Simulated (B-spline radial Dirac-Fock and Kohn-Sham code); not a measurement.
Compton profile of Ac²⁷⁺

System: actinium as Ac²⁷⁺, configuration [Kr] 4d10 4f14 5s2.

Input of the calculation (task.json; shells as n, l, electrons):

```json
{"items": [{
  "Z": 89,
  "q": 27,
  "cfg": [[1, 0, 2], [2, 0, 2], [2, 1, 6], [3, 0, 2], [3, 1, 6], [3, 2, 10], [4, 0, 2], [4, 1, 6], [4, 2, 10], [4, 3, 14], [5, 0, 2]],
  "A": 227,
  "rrms": 5.6697,
  "do": ["scatter"],
  "s": [0.0, 0.05, 0.1, 0.15, 0.2, 0.25, 0.3, 0.35, 0.4, 0.45, 0.5, 0.6, 0.7, 0.8, 0.9, 1.0, 1.1, 1.2, 1.4, 1.6, 1.8, 2.0, 2.5, 3.0, 3.5, 4.0, 5.0, 6.0],
  "pz": [0, 0.1, 0.2, 0.3, 0.4, 0.5, 0.6, 0.8, 1.0, 1.2, 1.4, 1.6, 1.8, 2.0, 2.5, 3.0, 4.0, 5.0, 7.0, 10.0, 15.0, 20.0, 30.0, 40.0, 60.0, 100.0],
  "hv_scatter": [2000, 10000, 17479.3, 20000, 30000, 100000, 500000, 1000000]
}]}
```

Launch: `python xray_run.py task.json out`

Method: the impulse approximation on relativistic Hartree-Fock (Dirac-Fock) wave functions, averaged over the configuration. Computed with an atomic code on a B-spline grid. pz is in atomic units of momentum; subshell profiles are per electron, for a selection of subshells; open shells are spread over both j values by their weights.

```tsv
pz	J total	J 3d5/2	J 4d5/2	J 4f7/2	J 5s1/2
0	3.229	0.0262	0.0625	0.0489	0.217
0.3	3.216	0.0262	0.0625	0.0489	0.212
0.4	3.207	0.0262	0.0625	0.0489	0.208
0.5	3.195	0.0262	0.0625	0.0489	0.203
0.6	3.180	0.0262	0.0625	0.0489	0.196
0.8	3.145	0.0262	0.0625	0.0489	0.182
1	3.103	0.0262	0.0625	0.0489	0.165
1.2	3.056	0.0262	0.0625	0.0489	0.146
1.4	3.007	0.0262	0.0625	0.0489	0.127
1.6	2.956	0.0262	0.0625	0.0489	0.109
1.8	2.906	0.0262	0.0624	0.0489	0.0917
2	2.858	0.0262	0.0624	0.0489	0.0763
2.5	2.748	0.0262	0.0621	0.0489	0.0480
3	2.652	0.0262	0.0614	0.0488	0.0338
4	2.463	0.0262	0.0580	0.0481	0.0289
5	2.226	0.0261	0.0515	0.0463	0.0260
7	1.662	0.0257	0.0322	0.0381	0.00920
10	1.016	0.0238	0.00975	0.0216	0.00390
15	0.5066	0.0172	0.00253	0.00590	0.00144
20	0.2873	0.00997	0.00231	0.00147	0.000388
30	0.1149	0.00247	0.000796	0.000107	0.000247
40	0.05486	0.000570	0.000193	1.09e-05	5.74e-05
60	0.01797	4.06e-05	1.36e-05	< 1e-6	1.14e-05
100	0.004170	< 1e-6	< 1e-6	< 1e-6	6.37e-06
```

J(0) = 3.229. The 5s1/2 subshell gives the largest part, 13 %.

Mean momentum ⟨p⟩ by subshell (a.u.): 1s1/2 105, 2s1/2 37.2, 2p1/2 48.4, 2p3/2 39.8, 3s1/2 18.6, 3p1/2 22.1, 3p3/2 19.5, 3d3/2 23.5, 3d5/2 22.6, 4s1/2 9.95, 4p1/2 11.2, 4p3/2 10.1, 4d3/2 11.4, 4d5/2 11.1, 4f5/2 12.2, 4f7/2 12.0, 5s1/2 5.64.
